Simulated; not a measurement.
The polonium ion Po2+, configuration [Hg] 6p2 (the NIST ground configuration). Method: scalar-relativistic Kohn-Sham, LB94 model potential, spin-unpolarised, spherical densities, finite nucleus; Fermi nuclear charge, rms radius 5.5628 fm; computed with a radial shooting solver on a logarithmic mesh with Libxc functionals.

X-ray form factor f0, the Fourier transform of the density (f0(0) = 82):

sin(theta)/lambda (1/angstrom)  f0 (electrons)
0.05                                    81.082
0.1                                     78.572
0.15                                    75.046
0.2                                     71.089
0.25                                    67.097
0.3                                     63.267
0.4                                     56.326
0.5                                     50.382
0.6                                     45.356
0.8                                     37.434
1                                       31.325
1.25                                    25.290
1.5                                     20.813
2                                       15.669

Run time: the run behind this needed 1.9 s of wall time on one thread (processor not recorded).
